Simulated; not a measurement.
Species: Sr+. Configuration: [Kr] 5s1 (the NIST ground configuration). Calculated with a radial shooting solver on a logarithmic mesh with Libxc functionals: scalar-relativistic Kohn-Sham, PBEsol, spin-polarised, spherical densities, point nucleus; open shells are filled with parallel spins first (spin-orbit coupling, left out, can overturn this in heavy ions).

Local quantities along the radius. ELF = 1/(1 + alpha^2) is the electron localisation function; alpha = (tau - tau_W)/tau_unif compares the Pauli kinetic energy density with that of the uniform gas (summed over spins). tau is taken from the large components.

```
   r/bohr * ELF (the largest magnitude, 1, reaches the edge; | marks zero)
 0.003635 |                                                      *
 0.004198 |                                                      *
 0.004848 |                                                      *
 0.005599 |                                                      *
 0.006518 |                                                      *
 0.007527 |                                                      *
 0.008693 |                                                      *
  0.01004 |                                                      *
  0.01159 |                                                      *
  0.01339 |                                                      *
  0.01546 |                                                      *
    0.018 |                                                     *
  0.02079 |                                                     *
  0.02401 |                                                    *
  0.02773 |                                                  *
  0.03203 |                                              *
  0.03699 |                                       *
  0.04271 |                             *
  0.04973 |                    *
  0.05743 |                *
  0.06632 |                 *
   0.0766 |                      *
  0.08846 |                              *
   0.1022 |                                     *
    0.118 |                                         *
   0.1374 |                                          *
   0.1586 |                                      *
   0.1832 |                            *
   0.2116 |                  *
   0.2443 |             *
   0.2822 |                  *
   0.3259 |                            *
   0.3794 |                                      *
   0.4381 |                                          *
    0.506 |                                         *
   0.5844 |                                     *
   0.6749 |                          *
   0.7794 |              *
   0.9001 |          *
    1.048 |                  *
     1.21 |                                  *
    1.398 |                                           *
    1.614 |                                            *
    1.864 |                                        *
    2.153 |                            *
    2.486 |              *
    2.894 |         *
    3.343 |                 *
     3.86 |                                      *
    4.458 |                                                   *
    5.149 |                                                     *
    5.946 |                                                      *
    6.867 |                                                      *
    7.995 |                                                      *
    9.233 |                                                      *
    10.66 |                                                      *
```

On this mesh the ELF has minima near r = 0.057, 0.24, 0.90, 2.9 bohr, which separate the shells, and maxima near 0.0015 (1.00), 0.14 (0.78), 0.44 (0.77), 1.6 (0.83).

Time and hardware: the run behind this took 0.26 s on one thread (processor not recorded).
